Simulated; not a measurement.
Values are calculated unless marked as measured or tabulated.
Species: the roentgenium ion Rg36+. Configuration: [Xe] 4f14 5d(3/2: 4, 5/2: 3) (not the ground configuration). Level of theory: Dirac Kohn-Sham, relativistic LDA (MacDonald-Vosko exchange, VWN5 correlation), spin-unpolarised, spherical densities, finite nucleus; Fermi nuclear charge, rms radius 6.05 fm (estimated from 0.836 A^(1/3) + 0.57 fm) (a radial shooting solver on a logarithmic mesh with Libxc functionals).

Normalised radial functions P(r) = r R(r) (large component), r in bohr:

r,4f7/2,5p3/2,5d5/2
0.001905,0.0000,0.0230,0.0003
0.002481,0.0000,0.0361,0.0006
0.003205,0.0000,0.0552,0.0013
0.004173,0.0000,0.0846,0.0026
0.005434,0.0001,0.1274,0.0054
0.007019,0.0003,0.1852,0.0106
0.00914,0.0007,0.2640,0.0211
0.0119,0.0019,0.3607,0.0410
0.01537,0.0047,0.4612,0.0758
0.02002,0.0116,0.5457,0.1374
0.02607,0.0282,0.5645,0.2364
0.03394,0.0654,0.4556,0.3798
0.04384,0.1408,0.1827,0.5496
0.05709,0.2907,-0.2453,0.7048
0.07434,0.5536,-0.6542,0.7322
0.09603,0.9397,-0.7466,0.5080
0.125,1.4391,-0.2945,-0.0337
0.1628,1.9023,0.5444,-0.6987
0.2103,2.1074,1.0627,-1.0147
0.2739,1.9064,0.6093,-0.5741
0.3566,1.3427,-0.6616,0.5221
0.4643,0.6947,-1.6370,1.4776
0.5998,0.2530,-1.5350,1.5622
0.781,0.0546,-0.7711,0.9229
1.017,0.0061,-0.2005,0.2964
1.314,0.0003,-0.0257,0.0492
1.711,0.0000,-0.0012,0.0032

4f7/2: eigenvalue -2039.1 eV, 0 radial nodes, <r> = 0.254 bohr, 90 % of the charge inside 0.385 bohr. 5p3/2: eigenvalue -1440.5 eV, 3 radial nodes at r = 0.0494, 0.138, 0.314 bohr, <r> = 0.517 bohr, 90 % of the charge inside 0.723 bohr. 5d5/2: eigenvalue -1243.4 eV, 2 radial nodes at r = 0.123, 0.318 bohr, <r> = 0.545 bohr, 90 % of the charge inside 0.772 bohr.

Timing: the calculation behind this took 0.13 s of wall time on one thread (processor not recorded).
